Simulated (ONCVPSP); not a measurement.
# Pa (Z = 91), ONCV: configuration errors across variants

ONCVPSP 4.0.1 input, shortened (lines: element, Z, core and valence counts, functional; n l f; lmax; l rc ep ncon nbas qcut; lloc lpopt rc5 dvloc0; l nproj debl; icmod fcfact rcfact), PBEsol, scalar-relativistic:

```
  Pa 91.00   13    5  -116133      upf
    1    0    2.00
    2    0    2.00
    2    1    6.00
    3    0    2.00
    3    1    6.00
    3    2   10.00
    4    0    2.00
    4    1    6.00
    4    2   10.00
    4    3   14.00
    5    0    2.00
    5    1    6.00
    5    2   10.00
    5    3    2.00
    6    0    2.00
    6    1    6.00
    6    2    1.00
    7    0    1.50
    3
    0    2.30    0.00    3    6    4.70
    1    2.00    0.00    4    9    3.30
    2    2.70    0.00    4    7    3.50
    3    2.05    0.00    3    7    9.10
    4    5    1.45    0.00
    0    2    0.50
    1    3    2.20
    2    2    1.10
    3    2    3.00
    3    4.75    1.40
```

All-electron excitation energies from the reference (eV): (1) 5f2 6s2 6p6 6d1 7s1 3.935; (2) 5f2 6s2 6p6 6d1 7s0 15.748; (3) 5f2 6s2 6p6 6d2 7s1 -0.819.

A true bound ghost makes a file unfit for plane-wave use even where its test errors are small: the radial tests pick states by their node count and pass the ghost by.

Errors AE − PS in meV (a dash: test not solved or not reliable):

```csv
change,(1),(2),(3),bound ghosts,GHOST(+) flags above zero
base,-3.0,-15,-11,s,"p, d"
"f: rc 1.44; local potential polynomial inside 1.44 bohr (lpopt 5, dvloc0 0 Ha)",-2.3,-11,-7.9,s,"p, d"
f: rc 1.74,-2.9,-15,-12,s,"p, d"
f: rc 1.88,-2.9,-15,-11,s,"p, d"
f: rc 2.14,-3.0,-15,-11,s,"p, d"
f: rc 2.5,-3.1,-16,-10,s,"p, d"
f: rc 2.92,-3.3,-18,-9.4,s,"p, d"
```

Problem. Give the same row for: f: rc 2.64.

Solution. -3.2, -17, -10; bound ghosts: s; GHOST(+) flags above zero: p, d.

Run times: 7 timed runs behind this took 7.9 to 8.6 s of wall time each (median 8.1 s), on one thread (processor not recorded).
